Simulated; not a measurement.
PBE exchange is replaced step by step with exact exchange (0 % is PBE, 25 % PBE0; no dispersion term), basis def2-SVP. System: Al(PMe2H)F3 (C2H7AlF3P). Charge 0, multiplicity 1. Geometry: PBE0-D4/def2-SVP.

Geometry of the singlet:

```xyz
14

Al    0.228    0.904   -1.946
P     0.578   -0.006    0.273
C    -0.486    0.889    1.448
C     0.007   -1.735    0.267
H     1.842   -0.057    0.912
H    -0.120    1.920    1.552
H    -0.526    0.404    2.434
H    -1.491    0.926    1.001
H    -0.997   -1.737   -0.183
H     0.671   -2.329   -0.378
H    -0.027   -2.171    1.275
F    -1.414    0.572   -1.786
F     1.074   -0.092   -2.981
F     0.660    2.512   -1.889
```

```tsv
exact exchange (%)	HOMO (eV)	LUMO (eV)	gap (eV)
0	-7.29	-0.65	6.64
15	-8.18	-0.14	8.04
25	-8.76	0.20	8.97
40	-9.63	0.72	10.35
```

(1) Estimate the row for 10 %.

Results:

(1) 
| exact exchange (%) | HOMO (eV) | LUMO (eV) | gap (eV) |
| --- | --- | --- | --- |
| 10 | -7.88 | -0.31 | 7.58 |

Cost: 5 timed runs behind this (inputs of 14 atoms) took 2.7 to 4.6 s of wall time each (median 3.7 s), on 4 threads of Intel Xeon at 2.5 GHz. For example: PBE0-D4/def2-SVP single point, 4.1 s. The hosts were shared, so the times are rough. The program was a development build.
